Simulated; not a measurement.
Species: Ta4+. Configuration: [Xe] 4f14 5d1 (the NIST ground configuration).

Calculated with a radial shooting solver on a logarithmic mesh with Libxc functionals: Dirac Kohn-Sham, BLYP, spin-unpolarised, spherical densities, point nucleus; open shells fill j = l - 1/2 first.

Energy parts (hartree):
total: -15623.8466
kinetic: 17544.2187
electron-nucleus: -38864.6435
Hartree: 6013.6798
exchange-correlation: -317.1017

Orbitals (lengths in bohr, moments of r in powers of bohr; <r^-3> diverges for s and p1/2; r(max) is where P^2 peaks; r(90%) holds 90 % of the orbital's charge):
orbital  occ.  eigenvalue (hartree)  r(90%)  <r^-3>       <r^4>   r(max)
1s1/2       2             -2474.287  0.0340       -   6.201e-07  0.01167
2s1/2       2             -426.1103   0.122       -  0.00009332  0.06703
2p1/2       2             -407.2784   0.108       -  0.00005638  0.04992
2p3/2       4             -360.5799   0.118   15580  0.00008121  0.05665
3s1/2       2             -98.78862   0.300       -    0.003463   0.1889
3p1/2       2             -90.42681   0.292       -    0.003065   0.1770
3p3/2       4             -80.37364   0.312    3503    0.004017   0.1908
3d3/2       4             -66.26720   0.285   604.3    0.002742   0.1496
3d5/2       6             -64.07747   0.291   516.4    0.002978   0.1535
4s1/2       2             -21.36088   0.659       -     0.08223   0.4292
4p1/2       2             -17.91563   0.676       -     0.09037   0.4294
4p3/2       4             -15.59972   0.724   807.0      0.1188   0.4587
4d3/2       4              -9.94245   0.776   121.4      0.1555   0.4563
4d5/2       6              -9.51716   0.793   101.6      0.1697   0.4656
4f5/2       6              -2.48530    1.05   17.84      0.6019   0.4385
4f7/2       8              -2.41212    1.07   17.00      0.6479   0.4436
5s1/2       2              -4.20474    1.57       -       2.617   0.9869
5p1/2       2              -3.19278    1.74       -       3.972    1.060
5p3/2       4              -2.85616    1.88   115.9       5.371    1.142
5d3/2       1              -1.52840    2.59   9.942       18.89    1.443
5d5/2       0              -1.49428    2.65   8.255       20.54    1.478

The highest occupied level is 5d3/2 at -41.590 eV. The density falls to 0.001 e/bohr^3 at r = 3.07 bohr. Summed over all electrons, <r^2> = 30.16 bohr^2, which gives a Langevin (diamagnetic) susceptibility term of -23.9 x 10^-6 cm^3/mol.

The calculation behind this took 0.17 s on one thread (processor not recorded).
